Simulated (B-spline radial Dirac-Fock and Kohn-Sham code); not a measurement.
**Magnetic form factor of the 5f shell of Fm**

System: neutral fermium, [Rn] 5f13 7s1 (an excited configuration).

Calculated with a radial atomic solver, using configuration-average Dirac-Fock orbitals. ⟨j_K⟩ is the integral of the 5f radial density with the spherical Bessel function j_K(4πsr), s = sin θ/λ.

| s (Å⁻¹) | ⟨j0⟩ | ⟨j2⟩ | ⟨j4⟩ | ⟨j6⟩ |
| --- | --- | --- | --- | --- |
| 0 | 1.0000 | 0.0000 | 0.0000 | 0.0000 |
| 0.05 | 0.9688 | 0.0123 | 0.0001 | 0.0000 |
| 0.1 | 0.8843 | 0.0443 | 0.0014 | 0.0001 |
| 0.15 | 0.7667 | 0.0852 | 0.0055 | 0.0004 |
| 0.2 | 0.6357 | 0.1257 | 0.0128 | 0.0014 |
| 0.25 | 0.5061 | 0.1597 | 0.0230 | 0.0033 |
| 0.3 | 0.3872 | 0.1843 | 0.0351 | 0.0063 |
| 0.35 | 0.2839 | 0.1988 | 0.0480 | 0.0101 |
| 0.4 | 0.1979 | 0.2038 | 0.0607 | 0.0148 |
| 0.45 | 0.1293 | 0.2007 | 0.0724 | 0.0201 |
| 0.5 | 0.0767 | 0.1912 | 0.0825 | 0.0258 |
| 0.6 | 0.0113 | 0.1598 | 0.0964 | 0.0374 |
| 0.7 | -0.0158 | 0.1215 | 0.1015 | 0.0477 |
| 0.8 | -0.0200 | 0.0845 | 0.0988 | 0.0558 |
| 0.9 | -0.0130 | 0.0532 | 0.0903 | 0.0608 |
| 1 | -0.0020 | 0.0293 | 0.0782 | 0.0628 |
| 1.1 | 0.0085 | 0.0129 | 0.0645 | 0.0620 |
| 1.2 | 0.0167 | 0.0027 | 0.0508 | 0.0588 |
| 1.4 | 0.0243 | -0.0040 | 0.0272 | 0.0481 |
| 1.6 | 0.0228 | -0.0013 | 0.0111 | 0.0351 |

Radial moments of the shell: ⟨r²⟩ = 1.740, ⟨r⁴⟩ = 8.909, ⟨r⁶⟩ = 136.6 in powers of bohr.
